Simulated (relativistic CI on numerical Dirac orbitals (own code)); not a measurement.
**Energy levels of Rn XXVIII**

Calculated at this level of theory: Dirac-Coulomb-Breit CI, orbitals from a KLI potential per configuration, QED by a radiative potential, unscaled Slater integrals (own radial code, finite nucleus).

Configuration list (outside the closed core [Ar] 3d10): 4s²4p⁶4d¹⁰4f¹³, 4s²4p⁶4d¹⁰4f¹²5s, 4s²4p⁶4d¹⁰4f¹¹5s², 4s²4p⁶4d⁹4f¹⁴, 4s²4p⁶4d¹⁰4f¹²5p, 4s²4p⁶4d¹⁰4f¹¹5s5p, 4s²4p⁶4d¹⁰4f¹¹5p², 4s²4p⁶4d¹⁰4f¹¹5s5d, 4s²4p⁶4d¹⁰4f¹²5d, 4s²4p⁵4d¹⁰4f¹⁴, 4s²4p⁶4d¹⁰4f¹¹5p5d, 4s²4p⁶4d⁹4f¹²5s², 4s²4p⁶4d⁹4f¹³5s, 4s²4p⁶4d¹⁰4f¹²5f, 4s²4p⁶4d⁹4f¹²5s5p, 4s²4p⁶4d¹⁰4f¹²6s, 4s²4p⁶4d¹⁰4f¹¹5d², 4s²4p⁶4d¹⁰4f¹²6p, 4s²4p⁶4d⁹4f¹³5p, 4s4p⁶4d¹⁰4f¹⁴, 4s²4p⁶4d⁹4f¹²5p², 4s²4p⁶4d¹⁰4f¹²5g, 4s²4p⁶4d⁸4f¹⁴5s, 4s²4p⁶4d¹⁰4f¹²6d, 4s²4p⁵4d¹⁰4f¹²5s², 4s²4p⁶4d⁸4f¹⁴5p, 4s²4p⁶4d¹⁰4f¹²6f, 4s²4p⁶4d⁸4f¹³5s², 4s²4p⁶4d¹⁰4f¹²7s, 4s²4p⁶4d¹⁰4f¹²7p, 4s²4p⁶4d⁸4f¹⁴5d, 4s²4p⁵4d¹⁰4f¹³5s, 4s²4p⁵4d⁹4f¹⁴5s, 4s4p⁶4d¹⁰4f¹³5s. Levels of other configurations are missing.

The lowest level is 4s²4p⁶4d¹⁰4f¹³ ²F°7/2, with 100 % of that term; Hund's rules for 4s²4p⁶4d¹⁰4f¹³ give ²F° with J = 7/2, in agreement.

| No. | Configuration | Term | J | E (cm⁻¹) | % | Landé g | Lifetime (s) |
| --- | --- | --- | --- | --- | --- | --- | --- |
| 1 | 4s²4p⁶4d¹⁰4f¹³ | ²F° | 7/2 | 0 | 100 | 1.139 |  |
| 2 | 4s²4p⁶4d¹⁰4f¹³ | ²F° | 5/2 | 58525 | 100 | 0.853 | 3.25e-04 |
| 3 | 4f¹²(3H)5s | ⁴H | 13/2 | 780040 | 97 | 1.223 |  |
| 4 | 4f¹²(3H)5s | ²H | 11/2 | 791153 | 55 | 1.099 |  |
| 5 | 4f¹²(3F)5s | ⁴F | 9/2 | 793453 | 65 | 1.246 | 4.51e-06 |
| 6 | 4f¹²(1G)5s | ²G | 7/2 | 800289 | 40 | 1.027 | 1.35e-06 |
| 7 | 4f¹²(1D)5s | ²D | 3/2 | 831630 | 47 | 0.703 | 2.89e-06 |
| 8 | 4f¹²(1D)5s | ²D | 5/2 | 832102 | 47 | 1.194 | 1.42e-06 |
| 9 | 4f¹²(3H)5s | ⁴H | 9/2 | 839654 | 79 | 0.974 | 2.76e-04 |
| 10 | 4f¹²(3H)5s | ⁴H | 11/2 | 841233 | 57 | 1.111 | 2.11e-04 |
| 11 | 4f¹²(3F)5s | ⁴F | 7/2 | 849730 | 59 | 1.042 | 6.40e-06 |
| 12 | 4f¹²(1G)5s | ²G | 9/2 | 854253 | 38 | 1.101 | 1.08e-04 |
| 13 | 4f¹²(3F)5s | ⁴F | 5/2 | 858275 | 56 | 0.988 | 8.75e-06 |
| 14 | 4f¹²(3F)5s | ²F | 7/2 | 859730 | 59 | 1.070 | 3.75e-06 |
| 15 | 4f¹²(3P)5s | ⁴P | 1/2 | 889290 | 69 | 2.337 |  |
| 16 | 4f¹²(3P)5s | ⁴P | 5/2 | 890160 | 55 | 1.278 | 6.98e-05 |
| 17 | 4f¹²(3F)5s | ⁴F | 3/2 | 891966 | 40 | 1.030 | 3.14e-05 |
| 18 | 4f¹²(3H)5s | ⁴H | 7/2 | 902947 | 55 | 0.781 | 1.93e-06 |
| 19 | 4f¹²(1I)5s | ²I | 13/2 | 905297 | 97 | 1.077 | 5.36e-04 |
| 20 | 4f¹²(1I)5s | ²I | 11/2 | 905628 | 96 | 0.925 | 5.87e-04 |
| 21 | 4f¹²(3H)5s | ²H | 9/2 | 909629 | 50 | 0.987 | 1.32e-04 |
| 22 | 4f¹²(3P)5s | ⁴P | 3/2 | 913043 | 70 | 1.564 | 2.48e-04 |
| 23 | 4f¹²(3P)5s | ²P | 1/2 | 923159 | 81 | 1.029 |  |
| 24 | 4f¹²(1D)5s | ²D | 5/2 | 943749 | 49 | 1.211 | 1.90e-06 |
| 25 | 4f¹²(1D)5s | ²D | 3/2 | 946573 | 44 | 0.953 | 5.74e-05 |
| 26 | 4f¹²(1S)5s | ²S | 1/2 | 1031346 | 76 | 1.963 | 5.09e-05 |
| 27 | 4f¹²(3H)5p | ⁴G° | 11/2 | 1242846 | 61 | 1.202 | 3.38e-11 |
| 28 | 4f¹²(3H)5p | ²I° | 13/2 | 1251321 | 44 | 1.118 | 3.25e-11 |
| 29 | 4f¹²(1G)5p | ²F° | 7/2 | 1255978 | 32 | 1.193 | 3.36e-11 |
| 30 | 4f¹²(3F)5p | ²G° | 9/2 | 1261632 | 35 | 1.088 | 3.25e-11 |

Energies count from the lowest computed level; ° marks odd parity; lifetimes are radiative, by E1, M1, E2, M2 decay to levels of this space only; some are left blank where a channel outside the calculation adds to the decay or the decay crosses a small, uncertain gap. Percentages are summed over parent terms; the parents shown are those of the largest component, closed shells are left out there.

The mean weight of the leading LS term, summed over parents, in these 30 levels is 62 %, and that of the leading jj configuration (from the same eigenvectors) 93 %, so jj coupling describes them better and the LS labels are nominal.

At this charge transitions that keep the count of f electrons are usually good to a few per cent. Terms inside the open d or f shell come out 10 to 20 % too wide with unscaled integrals. Levels that differ in their count of f electrons can be misplaced by several ten thousand cm⁻¹, since the correlation energy of f electrons is missing or only estimated; rates across such gaps can be off by orders of magnitude.

LS names give the leading component of a level, which can be under half, so a name can repeat, a term be missing and a line seem to break the LS rules.

Cost: the run behind this took 14 s of wall time on one thread (processor not recorded).
